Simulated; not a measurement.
Reaction (ligand exchange at the Si–C bond): `BC(O)[SiH3]` + `[OH][GeH]` → `[SiH3][O][GeH]` + `BCO`

Computed with an electronic-structure code on PBE0-D4/def2-TZVP structures; ΔE is electronic, products minus reactants. CCSD(T)/CBS is the MP2 limit (def2-TZVPP, def2-QZVPP) plus CCSD(T) − MP2 in def2-TZVPP, frozen cores. Functionals use def2-TZVPP. For Ge outer-core shells are correlated without core-valence functions, which leaves a few kJ/mol of doubt a bond. Scalar relativity is left out up to krypton. One conformer a species, not always the lowest. Close contacts that the SMILES don't draw, and that count in the energies: O···B 1.68 Å in `BCO`.

`BC(O)[SiH3]`:

Z-matrix (Å, degrees):
```
C
O 1 1.408
Si 1 1.953 2 111.4
B 1 1.515 2 117.4 3 106.2
H 1 1.099 2 113.7 3 -115.0
H 2 0.961 1 109.3 3 60.4
H 3 1.486 1 113.1 2 83.5
H 3 1.488 1 104.2 2 -34.1
H 3 1.484 1 111.0 2 -152.7
H 4 1.199 1 117.4 2 173.1
H 4 1.194 1 121.5 2 -13.8
```

`[OH][GeH]`:

Z-matrix (Å, degrees):
```
O
Ge 1 1.791
H 1 0.961 2 111.5
H 2 1.599 1 92.3 3 180.0
```

`[SiH3][O][GeH]`:

```xyz
7

Si    1.010    0.083    0.239
O    -0.631    0.109    0.162
Ge   -1.830   -0.463   -1.037
H     1.586   -0.568   -0.971
H     1.431   -0.673    1.445
H     1.518    1.476    0.329
H    -3.083    0.036   -0.168
```

`BCO`:

Cartesian coordinates in Å:
```
B -0.213 -0.826 -0.275
C -0.396 0.520 0.474
O 0.623 0.584 -0.623
H -0.929 -1.102 -1.190
H 0.539 -1.638 0.186
H 0.058 0.721 1.440
H -1.185 1.222 0.225
H 1.502 0.519 -0.238
```

```json
{"level": "LDA (SPW92)", "ΔE (kJ/mol)": "-77.0", "difference from CCSD(T)/CBS": "16.7"}
{"level": "ωB97X-V", "ΔE (kJ/mol)": "-93.5", "difference from CCSD(T)/CBS": "0.2"}
{"level": "B2PLYP", "ΔE (kJ/mol)": "-97.4", "difference from CCSD(T)/CBS": "-3.7"}
{"level": "PBE-QIDH", "ΔE (kJ/mol)": "-94.1", "difference from CCSD(T)/CBS": "-0.4"}
{"level": "BLYP", "ΔE (kJ/mol)": "-87.3", "difference from CCSD(T)/CBS": "6.4"}
{"level": "BHLYP", "ΔE (kJ/mol)": "-99.9", "difference from CCSD(T)/CBS": "-6.2"}
{"level": "RPA@PBE/def2-TZVPP", "ΔE (kJ/mol)": "-100.4", "difference from CCSD(T)/CBS": "-6.7"}
{"level": "MP2/def2-TZVPP", "ΔE (kJ/mol)": "-102.6", "difference from CCSD(T)/CBS": "-8.9"}
{"level": "HF/def2-QZVPP", "ΔE (kJ/mol)": "-107.4", "difference from CCSD(T)/CBS": "-13.7"}
{"level": "CCSD/CBS(def2)", "ΔE (kJ/mol)": "-95.3", "difference from CCSD(T)/CBS": "-1.6"}
{"level": "CCSD(T)/CBS", "ΔE (kJ/mol)": "-93.7", "difference from CCSD(T)/CBS": "0"}
```

Largest T1 diagnostic among the species: 0.016.

From r2SCAN to r2SCAN0 (25 % exact exchange), in def2-TZVPP and without D4, ΔE moves by −3.8 kJ/mol. At CCSD(T), def2-SVP lies −5.4 kJ/mol from the extrapolated value and def2-TZVPP −3.8 kJ/mol.

CCSD(T)/CBS has its own doubt, a few kJ/mol and more with outer-core shells, so smaller differences from it don't rank the levels.

Wall times of runs on species here (4 to 11 atoms): PBE0-D4/def2-TZVPP single point (4 runs), 1.1 to 4.1 s each; CCSD(T)/def2-SVP single point (4 runs), 1.1 to 4.6 s each; wB97X-V/def2-TZVPP single point (4 runs), 2.6 to 12 s each; PBE0-D4/def2-TZVP relaxation (4 runs), 7.5 to 60 s each; CCSD(T)/def2-TZVPP single point (4 runs), 5.5 s to 7.9 min each; PBE0-D4/def2-TZVP vibrational analysis (4 runs), 14 s to 3.1 min each. They ran on 2 threads of various AMD EPYC and Arm Neoverse processors (where recorded). Some hosts were shared, so the times are rough. The program was a development build.
